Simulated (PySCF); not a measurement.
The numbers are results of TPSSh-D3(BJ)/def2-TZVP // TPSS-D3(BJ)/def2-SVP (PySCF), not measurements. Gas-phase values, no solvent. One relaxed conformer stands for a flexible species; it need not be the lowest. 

Reference species: [Zn(N(CH3)2)2] (neutral, multiplicity 1).

```json
{
 "charge on the central atom (Mulliken)": "0.16 e",
 "coordination_number": "2",
 "charge on the central atom (meta-Löwdin)": "1.12 e",
 "HOMO–LUMO gap": "4.47 eV"
}
```

Changed species: [Zn(Br)2] (2 of 2 N(CH3)2 replaced by Br; the reference has 0 of 2 N(CH3)2 replaced by Br).

Question: What does the change do to the charge on the central atom (Mulliken), coordination number, charge on the central atom (meta-Löwdin) and HOMO–LUMO gap?

Answer: the charge on the central atom (Mulliken) rises by 0.38 e, to 0.54 e; the coordination number hardly moves; the charge on the central atom (meta-Löwdin) rises by 0.06 e, to 1.18 e; the HOMO–LUMO gap increases by 1.21 eV, to 5.68 eV.
